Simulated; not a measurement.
Question: Charge is removed step by step from the 4s1/2 level of Sm21+, starting from [Kr] 4d5. Method: Dirac Kohn-Sham, PBE, spin-unpolarised, spherical densities, finite nucleus; open shells are shared between the two j in proportion to 2j + 1; Fermi nuclear charge, rms radius 5.0819 fm; computed with a radial shooting solver on a logarithmic mesh with Libxc functionals. At the starting occupation the eigenvalue is -858.18 eV. Estimate the energy to remove one whole electron from this level, the eigenvalue at the end, and how far E(n) bends from a straight line.

Answer: Delta-SCF 878.49 eV; final eigenvalue -898.86 eV; the deviation from the straight line is -5.085 eV at 0.5 electron removed, the largest on the grid computed. Slater's transition state (half an electron removed) gives 878.47 eV. Integrating minus the eigenvalue over the occupation (Janak's theorem) gives 878.49 eV. The mean slope of the eigenvalue, de/dn, is 40.7 eV per electron.

Time and hardware: 9 timed runs behind this took 0.09 s of wall time each, on one thread (processor not recorded).
